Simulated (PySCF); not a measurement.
Removing an electron from `[H]/N=[CH]\[AlH2-][S+](C)C`

Species: C₃H₁₀AlNS.
Z-matrix (Å and degrees, PBE0-D3(BJ)/def2-SVP geometry), rows numbered from 1:
```
C 
S   1  1.8046
C   2  1.8058  1  101.02
Al  2  2.4778  1  103.31  3  -105.50
C   4  2.0049  2   96.42  1    50.72
N   5  1.2835  4  124.09  2   -86.06
H   1  1.0984  2  109.36  3   -63.83
H   1  1.1001  2  110.47  3    58.77
H   1  1.0983  2  106.64  3   177.88
H   3  1.0986  2  109.54  1    68.42
H   3  1.0987  2  110.65  1   -53.84
H   3  1.0984  2  106.87  1  -173.14
H   4  1.6044  2   97.81  1   -62.71
H   4  1.5997  2   98.23  1   172.55
H   5  1.1127  4  122.37  2    88.11
H   6  1.0312  5  109.58  4    -6.56
```

Level: wB97X-D/def2-SVPD (PySCF). Frontier orbitals with their largest atomic shares (Löwdin; up to four atoms above 4 %):

```tsv
orbital	ε (eV)	main atoms
HOMO−3	-10.93	N6 45 %, C5 33 %
HOMO−2	-10.02	S2 49 %, Al4 13 %, H14 8 %, C1 7 %
HOMO−1	-9.89	Al4 36 %, H13 33 %, H14 21 %
HOMO	-8.18	?
LUMO	0.92	C5 25 %, N6 24 %, Al4 19 %, S2 12 %
LUMO+1	1.57	S2 50 %, C3 11 %, C1 9 %, Al4 8 %
LUMO+2	1.70	Al4 28 %, S2 24 %, H7 8 %, C1 7 %
```

What vertical ionisation energy does ΔSCF give, and how far is −ε(HOMO) from it?

ΔSCF: 8.50 eV (820 kJ/mol; threshold wavelength 146 nm); ⟨S²⟩ of the doublet left behind is 0.756, against 0.75 for a pure doublet. −ε(HOMO) is 8.18 eV, 0.32 eV below it. In exact Kohn–Sham theory the two would be equal; wB97X-D (range-separated hybrid) falls short of its own ΔSCF value by 4 %. Holes in the HOMO−1 and HOMO−2 were tried too where these lie within 1.2 eV of the HOMO; the lowest converged state counts.

On which atoms does the HOMO lie?

N6 (C=N nitrogen) 42 %, C5 (C=N carbon) 26 %, Al4 (aluminium bonded to C, S and 2 H) 11 %, H15 (hydrogen on a C=N carbon) 7 %. The HOMO−1 lies 1.71 eV lower.

With α = 95.8 au, estimate the like-pair dispersion coefficient by London's formula C6 = (3/4)α²I.

I = 0.3124 Eh, so C6 ≈ 2150 au, a rough estimate.

What total energies stand behind the ΔSCF value?

E(N) = -815.30111 Eh and E(N − 1) = -814.98872 Eh at the same geometry, 0.31239 Eh apart.

One conformer (not necessarily the lowest) at the PBE0-D3(BJ)/def2-SVP geometry, without solvent, vibrations or thermal averaging.

Note: wB97X-D ran without an empirical dispersion term, which enters the total energy and its gradient alone.

Timing: the TDDFT wB97X-D/def2-SVPD run behind this (16 atoms in its input) took 70 s of wall time on one thread of Arm Neoverse V1, with a peak memory of 1.1 GiB. The host was shared, so the time is rough.
